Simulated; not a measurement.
A thermochemical cycle in electronic energies (no zero-point or thermal terms), species as SMILES, kcal/mol. Geometries: B3LYP-D3(BJ)/def2-TZVP minima from the program, one conformer each, not searched for the lowest. Valence correlation only, unless marked. UHF or UKS for open shells. Spin-orbit coupling is left out. Frozen are the shells of the preceding noble gas and the d and f shells that filled before the atom's block. No relativistic terms. CBS(X,Y): correlation extrapolated as X^-3; Hartree-Fock from the larger set. [CCSD(T)-MP2]/basis is that difference in the basis named. Anions need diffuse functions, of which def2-TZVPD holds fewer than the aug- sets.

```
step                                                                                      RI-MP2/CBS(aug-cc-pVTZ,aug-cc-pVQZ)+[CCSD(T)-MP2]/aug-cc-pVTZ  wB97M-V/def2-TZVPD
----------------------------------------------------------------------------------------  ----------------------------------------------------------------------  ---------------------------
electron affinity EA, positive where the anion is bound: CC[O][GeH2] + e- → CC[O][GeH2-]                                                                    40.6                         40.1
deprotonation energy A: CC[O][GeH3] [ethoxygermane] → CC[O][GeH2-] + H+                                                                                    362.5                        357.4
ionisation of the H atom at the same level, IE                                                                                                             313.7                        310.1
```

### Question
Find the bond energy D: CC[O][GeH3] [ethoxygermane] -> CC[O][GeH2] + H atom.

### Answer
Breaking the bond, ionising the H atom and attaching the electron to the radical add up to the deprotonation, A = D + IE - EA. At RI-MP2/CBS(aug-cc-pVTZ,aug-cc-pVQZ)+[CCSD(T)-MP2]/aug-cc-pVTZ: D = A - IE + EA = 362.5 - 313.7 + 40.6 = 89.4. At wB97M-V/def2-TZVPD: D = A - IE + EA = 357.4 - 310.1 + 40.1 = 87.4. The functional differs from the first level by -2.0 in D, -0.5 in EA and -5.1 in A; for EA and A the gap mixes functional and basis. The site is the one shown; other sites or isomers of the anion may lie lower.
